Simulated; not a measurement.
`[SiH3][SiH]1BC1` + `[SiH3]C1=CN1` → `[SiH3]C1=CN1[SiH3]` + `B1C[SiH2]1`  (cleavage of the Si–Si bond)

Computed with an electronic-structure code on PBE0-D4/def2-TZVP structures; ΔE is electronic, products minus reactants. CBS: MP2 limit from def2 TZ/QZ plus the TZ coupled-cluster correction, frozen cores. DFT in def2-TZVPP. B3LYP here is the variant with VWN-RPA as its local correlation; programs differ in this.

CCSD(T)/CBS gives -13.2 kJ/mol.

**Question.** Another level gave -12.3 kJ/mol. Which?
A. MP2/def2-TZVPP
B. B3LYP-D4/def2-TZVPP
C. CCSD/def2-TZVPP
D. PBE-D4/def2-TZVPP

**Answer.** C. CCSD/def2-TZVPP -12.3, B3LYP-D4 -17.1, MP2/def2-TZVPP -21.6, PBE-D4 0.4 kJ/mol.

Largest T1 diagnostic among the species: 0.014.

CCSD(T)/CBS has its own doubt, a few kJ/mol and more with outer-core shells, so smaller differences from it don't rank the levels.

Wall-clock times of runs on species here: PBE0-D4/def2-TZVP vibrational analysis (3 runs), 48 s to 2.8 min each. They ran on 2 threads of Arm Neoverse V1 or Arm Neoverse V2. Shared hosts; development build.
